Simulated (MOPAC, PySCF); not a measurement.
CH$_{3}$BCl$_{2}$, SMILES `CB(Cl)Cl`, neutral singlet in the gas phase. 

Cartesian coordinates (Å):
SMILES: CB(Cl)Cl
```xyz
7

C     -0.7533    -0.0507    -0.0584
B      0.7940     0.0209     0.0388
Cl     1.7887    -1.4184     0.0609
Cl     1.6058     1.5697     0.1534
H     -1.1238     0.6316    -0.8286
H     -1.1841     0.3025     0.8859
H     -1.1273    -1.0556    -0.2520
```
Charge 0, spin multiplicity 1.

All levels are single points at this geometry (PBE0-D4/def2-TZVP); Pople sets use spherical d functions. Orbital energies aren't observables, and empty levels follow the basis.

B3LYP/LANL2DZ in PySCF gives dipole (D) = 1.98.

Problem. Estimate the dipole (D) from each of these levels: B3LYP-D3(BJ)/def2-TZVP in PySCF; PBE0-D4/def2-TZVP in PySCF; B3LYP/3-21G in PySCF; HF/3-21G in PySCF; PM3 in MOPAC.

Solution. 
```tsv
level	dipole (D)
B3LYP-D3(BJ)/def2-TZVP in PySCF	1.39
PBE0-D4/def2-TZVP in PySCF	1.43
B3LYP/3-21G in PySCF	1.95
HF/3-21G in PySCF	2.32
PM3 in MOPAC	1.09
```
